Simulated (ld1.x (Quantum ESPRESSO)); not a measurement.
**Pseudopotential generation for tantalum (Ta): PAW, LDA (PZ), scalar-relativistic.**

Ta (Z = 73), PAW, made with ld1.x (Quantum ESPRESSO) 7.5 (LDA (PZ), scalar-relativistic). Core [Kr] 4d10 4f14, reference 5s2 5p6 5d3 6s1.75 6p0.25. Waves: 5s (bound): rcut 1.85, rcutus 2.15 bohr; 6s (bound): rcut 1.85, rcutus 2.15 bohr; 5p (bound): rcut 2.00, rcutus 2.40 bohr; 6p (bound): rcut 2.00, rcutus 2.40 bohr; 5d (bound): rcut 2.40, rcutus 2.80 bohr; 5d channel at 5.23 Ry: rcut 2.40, rcutus 2.80 bohr. Local part: all-electron potential smoothed inside 2.05 bohr (lloc = -1). Core correction: Bessel-smoothed model core, default radius (core density twice the valence density). Augmentation charge: PSQ, radius 1.85 bohr.

Calculated quality:

```json
{
 "Configuration tests": "test run stopped at test 3 of 9 (negative rho)",
 "Lowest eigenvalue of the overlap operator": "-5.59 (p channel); it is negative, so in a basis up to 400 Ry S is not positive definite and the file is unfit for use",
 "Density cutoff estimated by the generator": "114 Ry"
}
```

The ghost test of this file was not conclusive. Its overlap operator is not positive definite in a basis up to 400 Ry (lowest eigenvalue p -5.59), so the file is unfit for use: the generalised eigenproblem breaks down once the basis is large enough, and its test numbers describe a broken file.

Generation and tests took about 2.4 s on one core of a shared server CPU.
